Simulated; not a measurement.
```yaml
crystal:
  periodic: [false, false, false]
  atoms:
    - {symbol: Ni, position_ang: [0.002744, 0.000085, 0.002326]}
    - {symbol: C, position_ang: [1.635240, 0.078780, 0.965631]}
    - {symbol: N, position_ang: [2.713052, 0.179519, 1.442935]}
    - {symbol: As, position_ang: [-0.020081, 2.339388, -0.262055]}
    - {symbol: C, position_ang: [-1.455805, 3.279663, -1.215057]}
    - {symbol: C, position_ang: [-0.161929, 3.083685, 1.536572]}
    - {symbol: C, position_ang: [1.611407, 3.192738, -0.930880]}
    - {symbol: H, position_ang: [-1.375753, 4.373719, -1.060859]}
    - {symbol: H, position_ang: [-2.425485, 2.917185, -0.822884]}
    - {symbol: H, position_ang: [-1.395935, 3.050829, -2.296298]}
    - {symbol: H, position_ang: [-1.098007, 2.707828, 1.991610]}
    - {symbol: H, position_ang: [0.696044, 2.704365, 2.123590]}
    - {symbol: H, position_ang: [-0.155399, 4.190461, 1.510225]}
    - {symbol: H, position_ang: [2.462174, 2.749975, -0.377618]}
    - {symbol: H, position_ang: [1.729077, 2.978670, -2.010391]}
    - {symbol: H, position_ang: [1.578167, 4.287629, -0.767772]}
    - {symbol: C, position_ang: [-1.521686, -0.081759, 1.128160]}
    - {symbol: N, position_ang: [-2.543347, -0.185859, 1.715334]}
    - {symbol: As, position_ang: [-0.005217, -2.338574, -0.268964]}
    - {symbol: C, position_ang: [0.311270, -3.086995, 1.505527]}
    - {symbol: C, position_ang: [-1.697603, -3.185889, -0.774203]}
    - {symbol: C, position_ang: [1.325603, -3.281025, -1.361795]}
    - {symbol: H, position_ang: [0.299339, -4.193684, 1.478427]}
    - {symbol: H, position_ang: [-0.483598, -2.706613, 2.174897]}
    - {symbol: H, position_ang: [1.288681, -2.714448, 1.866673]}
    - {symbol: H, position_ang: [-2.487893, -2.742095, -0.138293]}
    - {symbol: H, position_ang: [-1.921267, -2.969107, -1.836238]}
    - {symbol: H, position_ang: [-1.651747, -4.281243, -0.617507]}
    - {symbol: H, position_ang: [1.159721, -3.049359, -2.431289]}
    - {symbol: H, position_ang: [2.330601, -2.922630, -1.066845]}
    - {symbol: H, position_ang: [1.257613, -4.375237, -1.202951]}
basis:
  gaussian: {orbitals: def2-TZVP, initial_orbitals: start.molden}
magnetization: {spin_polarized: true, initial_magnetization: 2}
hamiltonian: {xc: pbe0, dispersion: d4}
scf: {omitted_lower_state_checks: [starts]}
output: {orbitals: {seedname: orbitals}}
```

The file start.molden holds the orbitals of an earlier run on this structure, at another level or in another basis.

```sh
$ dft run in.yaml --threads 4 --pin off --events-out ev --progress --plain --max-ram 9574MiB
```

(1) Does this run fit into the memory that it is given?

Answers

(1) No. It has 559 basis functions, and the program plans for 11 GiB where 9 GiB are given.

The PBE0-D4/def2-TZVP single point behind this (31 atoms in its input) lasted 22 s of wall time on 4 threads of Arm Neoverse V1. The host was shared, and the program was a development build.
